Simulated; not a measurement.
`[OH][Al]([F])[SH]` + `FCC([SiH3])Br` → `[OH][Al]([SH])[CH2]F` + `FC([SiH3])Br`  (redistribution)

Calculated with an electronic-structure code (gas phase, PBE0-D4/def2-TZVP geometries, no zero-point term in ΔE). CBS: MP2 limit from def2 TZ/QZ plus the TZ coupled-cluster correction, frozen cores. Functionals use def2-TZVPP. B3LYP here is the variant with VWN-RPA as its local correlation; programs differ in this. For Br outer-core shells are correlated without core-valence functions, which leaves a few kJ/mol of doubt a bond. Scalar relativity is left out up to krypton. One conformer a species, not always the lowest.

`[OH][Al]([F])[SH]`:

Cartesian coordinates in Å:
```
O 0.382 1.543 0.808
Al 0.167 0.249 -0.239
F 0.672 0.419 -1.791
S -0.744 -1.623 0.363
H 0.125 1.554 1.728
H -0.602 -2.143 -0.869
```

`FCC([SiH3])Br`:

Z-matrix (Å, degrees):
```
C
C 1 1.514
F 1 1.384 2 108.6
H 1 1.093 2 111.1 3 119.0
H 1 1.093 2 111.4 3 -119.0
Br 2 1.952 1 106.9 3 -179.3
Si 2 1.894 1 115.0 3 -59.7
H 2 1.091 1 110.1 3 66.7
H 7 1.485 2 110.1 1 65.9
H 7 1.482 2 108.4 1 -174.1
H 7 1.484 2 108.0 1 -54.3
```

`[OH][Al]([SH])[CH2]F`:

Z-matrix (Å, degrees):
```
C
F 1 1.393
Al 1 1.973 2 112.2
H 1 1.097 2 108.0 3 -122.9
H 1 1.097 2 108.0 3 122.9
S 3 2.190 1 116.6 2 -179.6
O 3 1.686 1 120.3 2 0.4
H 6 1.344 3 93.9 1 -179.9
H 7 0.954 3 126.5 1 -180.0
```

`FC([SiH3])Br`:

Z-matrix (Å, degrees):
```
C
Si 1 1.904
Br 1 1.953 2 108.3
F 1 1.366 2 111.5 3 120.3
H 1 1.091 2 114.6 3 -116.3
H 2 1.482 1 107.7 3 62.1
H 2 1.480 1 108.3 3 -58.5
H 2 1.486 1 108.4 3 -178.7
```

| level | ΔE (eV) |
| --- | --- |
| B3LYP-D4 | 2.77 |
| ωB97M-V | 2.83 |
| PBE | 2.61 |
| HF/def2-TZVPP | 2.96 |
| SCS-MP2/def2-TZVPP | 3.04 |
| HF/def2-QZVPP | 2.98 |
| SCS-MP2/def2-QZVPP | 3.06 |
| MP2/CBS(def2) | 3.14 |

(1) What does CCSD(T)/CBS give? (Best estimate.)

Largest T1 diagnostic among the species: 0.012.

## Answers

(1) The program gave: +2.99 eV. The listed levels differ from it by -0.22, -0.16, -0.38, -0.03, 0.05, -0.01, 0.07, 0.15 eV.

From PBE to PBE0 (25 % exact exchange), in def2-TZVPP and without D4, ΔE moves by +0.15 eV. The D4 term adds +0.05 eV with B3LYP and +0.02 eV with PBE0; it sums over pairs of atoms, weighted by their polarisabilities, and B3LYP, whose exchange is more repulsive, gets the larger term.

CCSD(T)/CBS has its own doubt, a few kJ/mol and more with outer-core shells, so smaller differences from it don't rank the levels.

Wall-clock times of runs on species here (6 to 11 atoms): PBE0-D4/def2-TZVPP single point (4 runs), 2.2 to 9 s each on 2 to 4 threads; B3LYP-D4/def2-TZVPP single point (4 runs), 3.5 to 14 s each on 2 to 4 threads; wB97M-V/def2-TZVPP single point (4 runs), 7.5 to 24 s each on 2 to 4 threads; MP2/def2-QZVPP single point (4 runs), 7.5 to 16 s each on 2 to 4 threads, plus one NVIDIA H100 GPU for one of the runs; CCSD(T)/def2-TZVPP single point (4 runs), 10 to 94 s each on 2 to 4 threads, plus one NVIDIA H100 GPU for one of the runs; PBE0-D4/def2-TZVP vibrational analysis (2 runs), 92 s to 2.2 min each on 2 to 4 threads. They ran on various AMD EPYC, Arm Neoverse and Intel Xeon processors (where recorded). Some hosts and some GPUs were shared, and the program was a development build.
